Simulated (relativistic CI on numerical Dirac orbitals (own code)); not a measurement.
Radial parameters of At LIV

These numbers are calculated, not measured: Dirac-Coulomb-Breit CI, orbitals from a KLI potential per configuration, QED by a radiative potential, unscaled Slater integrals (own radial code, finite nucleus).

Slater integrals F^k, G^k are unscaled and averaged over j, outside the closed core [Ar] 3d10; ζ comes from projecting the Hamiltonian with its Breit term on Σ l·s of the shell.

- 4s2 4p2: F^2(4p,4p) = 303160, ζ(4p) = 1.0987e+06 cm⁻¹; <r>(4p) = 0.3328, <r^2>(4p) = 0.1257 (bohr units).
- 4s 4p3: F^2(4p,4p) = 303140, G^1(4s,4p) = 396660, ζ(4p) = 1.0981e+06 cm⁻¹; <r>(4s) = 0.3232, <r^2>(4s) = 0.1177, <r>(4p) = 0.3328, <r^2>(4p) = 0.1257 (bohr units).
- 4s2 4p 4d: ζ(4p) = 1.0998e+06, F^2(4p,4d) = 300020, G^1(4p,4d) = 367420, G^3(4p,4d) = 236620, ζ(4d) = 137010 cm⁻¹; <r>(4p) = 0.3329, <r^2>(4p) = 0.1258, <r>(4d) = 0.3293, <r^2>(4d) = 0.1241 (bohr units).

Averages of the first 10 configurations, taken without configuration mixing, which lowers the lowest level and can move excited configurations by several eV; other configurations of the list can lie among them:

```
Configuration  Parity  States  Average energy above the lowest level (eV)
      4s2 4p2    even      15                                       272.8
       4s 4p3     odd      40                                       539.2
    4s2 4p 4d     odd      60                                       566.3
          4p4    even      15                                       819.1
      4s2 4d2    even      45                                       863.7
    4s2 4p 4f    even      84                                       804.8
    4s 4p2 4d    even     300                                       826.7
      4s2 4f2    even      91                                      1338.3
    4s 4p2 4f     odd     420                                      1065.5
      4p2 4d2    even     675                                      1386.2
```

Timing: the run behind this took 1.4 s on one thread (processor not recorded).
